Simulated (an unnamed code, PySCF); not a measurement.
Reaction R1 + R2 → P1, each structure at its B3LYP-D3(BJ)/def2-TZVP stationary point, reached from a drawn start (curvature not checked).
P1, H2O3S (SMILES O.O=[S+][O-]) (charge 0, multiplicity 1, Z-matrix in Å and degrees):
```
O
H 1 0.9645
H 1 0.9645 2 105.81
S 1 2.7091 2 103.58 3 108.66
O 4 1.4409 1 92.36 2 -114.18
O 4 1.4409 5 117.90 3 -92.69
```
R1: H2O (SMILES O), charge 0, multiplicity 1.
R2: SO2 (SMILES O=S=O), charge 0, multiplicity 1.

P less R. No zero-point or thermal terms. One arrangement of each flexible species, with no search for the lowest. No counterpoise correction.

Correlated levels freeze the cores.

The values were computed with the unnamed code (Gaussian orbitals); PySCF for the D3/D4 terms. Each number belongs to the level named beside it.

| level | reaction energy (kcal/mol) |
|---|---|
| HF/aug-cc-pV(T+d)Z | -3.00 |
| r2SCAN-D3(BJ)/def2-TZVPPD | -5.41 |
| B3LYP/def2-TZVPPD | -3.32 |
| B3LYP-D4/def2-TZVPPD | -4.88 |
| PBE0/def2-TZVPPD | -4.19 |
| PBE0-D4/def2-TZVPPD | -5.04 |
| CAM-B3LYP/def2-TZVPPD | -4.25 |
| SCS-MP2/aug-cc-pV(Q+d)Z | -3.52 |
| CCSD(T)/aug-cc-pV(T+d)Z | (withheld) |

Q: Complete the blanks.

A: 
- CCSD(T)/aug-cc-pV(T+d)Z, reaction energy (kcal/mol): -4.39

The unnamed code is a program for electronic structure.
